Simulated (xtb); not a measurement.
C$_{5}$H$_{13}$N$_{2}$ (SMILES C[N]CCN(C)C), doublet, at a GFN2-xTB geometry, atoms displaced at random by about 0.1 Å a coordinate. Base run: GFN1-xTB (xtb 6.7.1).

The xtb input:
```
$ xtb mol.xyz --gfn 1 --uhf 1 --opt --json

# file mol.xyz
20

C      2.98044532    -0.52590819    -0.65775478
N      2.15426411     0.02316388     0.11315127
C      0.80076200     0.74265079    -0.07595163
C     -0.09470102    -0.41687591     0.36371661
N     -1.42223649    -0.01653603     0.03255703
C     -2.05492209     0.82746555     1.18667950
C     -2.39317273    -0.81880130    -0.62533224
H      2.56074049    -0.21172974    -1.76570106
H      3.99691003     0.10609265    -0.77550038
H      2.76404072    -1.75740482    -0.58917820
H      0.77634687     1.51493931     0.44740398
H      0.75327499     1.10079245    -1.04977420
H      0.24367623    -1.22034231    -0.50873127
H     -0.05635703    -0.77862838     1.06054585
H     -2.87198318     1.48175084     0.97246225
H     -1.12884806     1.51738787     1.57489087
H     -2.32405715     0.06241046     2.06735329
H     -2.40899358    -1.84192157     0.02918478
H     -2.02669335    -1.02454123    -1.62541865
H     -3.13507071    -0.15550833    -0.92510194
```

Each row names what was changed in the base input (with any setting that the change needs).

| change | ΔE vs base (kJ/mol) | optimiser steps |
|---|---|---|
| base | 0.00 | 22 |
| alpb = benzene | -27.7 | 21 |
| opt level = lax | 0.32 | 12 |
| opt level = crude | 1.06 | 7 |
| engine = lbfgs | -0.03 | - |
| opt level = vtight | -0.42 | 97 |
| opt level = extreme | -0.42 | 98 |
| alpb = acetone | -29.0 | 22 |
| opt level = loose | 0.43 | 10 |
| engine = inertial | 0.61 | - |
